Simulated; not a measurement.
Reactions of CH₅AlF₂OSi (`F[SiH](F)C[O][AlH2]`).

Computed with an electronic-structure code on PBE0-D4/def2-TZVP structures; ΔE is electronic, products minus reactants. CBS: MP2 limit from def2 TZ/QZ plus the TZ coupled-cluster correction, frozen cores. This one scheme is used for every species. Functionals use def2-TZVPP. Elements past krypton have def2 core potentials. For Br, Sn outer-core shells are correlated without core-valence functions, which leaves a few kJ/mol of doubt a bond. Scalar relativity is left out up to krypton. Each species was taken in one conformer, which may not be the lowest. Close contacts that the SMILES don't draw, and that count in the energies: S···Al 2.50 Å in `[AlH2][O]CS[SiH3]`.

| reaction | CCSD(T)/CBS(def2) (eV) |
| --- | --- |
| `F[SiH](F)C[O][AlH2]` + `O[SiH2]O` → `O[SiH2]O[SiH](F)F` + `C[O][AlH2]` | -1.55 |
| `F[SiH](F)C[O][AlH2]` + `[CH3][SnH2][SiH3]` → `[CH3][SnH]([AlH2])[SiH3]` + `OC[SiH](F)F` | 0.99 |
| `F[SiH](F)C[O][AlH2]` + `[SiH3]S` → `F[SiH](F)S[SiH3]` + `C[O][AlH2]` | -0.82 |
| `F[SiH](F)C[O][AlH2]` + `NBO` → `OB[NH][AlH2]` + `OC[SiH](F)F` | 0.57 |
| `F[SiH](F)C[O][AlH2]` + `C=C(F)F` → `FC(F)=[CH][AlH2]` + `OC[SiH](F)F` | 1.17 |
| `F[SiH](F)C[O][AlH2]` + CH₄ → `CC[O][AlH2]` + `F[SiH2]F` | 0.28 |
| `F[SiH](F)C[O][AlH2]` + `N=C=O` → `O=C=[N][AlH2]` + `OC[SiH](F)F` | ? |
| `F[SiH](F)C[O][AlH2]` + `BBr` → `[AlH2][Br]` + `BOC[SiH](F)F` | ? |
| `F[SiH](F)C[O][AlH2]` + `OB1CC1` → `[AlH2][O]B1CC1` + `OC[SiH](F)F` | -0.03 |
| `F[SiH](F)C[O][AlH2]` + `O=C([SiH3])S[SiH3]` → `O=C([SiH3])[SiH](F)F` + `[AlH2][O]CS[SiH3]` | ? |

Fill in the missing values. (Best estimate.)

The calculation gave: `F[SiH](F)C[O][AlH2]` + `N=C=O` → `O=C=[N][AlH2]` + `OC[SiH](F)F`: -0.08 eV; `F[SiH](F)C[O][AlH2]` + `BBr` → `[AlH2][Br]` + `BOC[SiH](F)F`: -0.92 eV; `F[SiH](F)C[O][AlH2]` + `O=C([SiH3])S[SiH3]` → `O=C([SiH3])[SiH](F)F` + `[AlH2][O]CS[SiH3]`: +0.53 eV.

Largest T1 diagnostic: 0.018, for `N=C=O`.

Wall-clock times of runs on species here (4 to 13 atoms): PBE0-D4/def2-TZVPP single point (26 runs), 0.25 to 4.9 s each on 2 to 4 threads; PBE0-D4/def2-TZVP relaxation (26 runs), 0.85 to 96 s each on 2 to 4 threads; PBE0-D4/def2-TZVP vibrational analysis (17 runs), 1.7 s to 3.9 min each on 2 to 4 threads; CCSD(T)/def2-TZVPP single point (26 runs), 0.55 s to 5.3 min each on 2 to 4 threads, plus one NVIDIA H100 GPU for one of the runs. They ran on various AMD EPYC, Arm Neoverse and Intel Xeon processors (where recorded). Some hosts and some GPUs were shared, and the program was a development build.
